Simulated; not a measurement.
Q: Species: Cf VII. Configuration: [Rn] 5f6. Method: scalar-relativistic Kohn-Sham, PBE, spin-unpolarised, spherical densities, point nucleus; computed with a radial shooting solver on a logarithmic mesh with Libxc functionals. Some entries of the table are withheld. Estimate them.

| orbital | occ. | eigenvalue (Ry) | <1/r> (bohr^-1) |
|---|---|---|---|
| 1s | 2 | -9990.167 | 139.0 |
| 2s | 2 | -1919.723 | 32.76 |
| 2p | 6 | -1554.787 | 26.21 |
| 3s | 2 | -499.1723 | 11.98 |
| 3p | 6 | -399.4756 | (1) |
| 3d | 10 | -322.0155 | 9.354 |
| 4s | 2 | -136.5208 | 5.244 |
| 4p | 6 | -104.0773 | (2) |
| 4d | 10 | -74.58324 | 4.081 |
| 4f | 14 | -44.39054 | 3.743 |
| 5s | 2 | (3) | 2.418 |
| 5p | 6 | -25.66964 | 2.064 |
| 5d | 10 | -15.59668 | (4) |
| 6s | 2 | -9.82639 | 1.082 |
| 6p | 6 | -7.06467 | 0.8851 |
| 5f | 6 | -6.22929 | 1.281 |
| 6d | 0 | -4.45363 | 0.6732 |
| 7s | 0 | -4.00082 | 0.5226 |

A: 
(1) 3p <1/r> (bohr^-1): 10.16
(2) 4p <1/r> (bohr^-1): 4.521
(3) 5s eigenvalue (Ry): -36.03278
(4) 5d <1/r> (bohr^-1): 1.743

The calculation behind this took 0.2 s on one thread (processor not recorded).
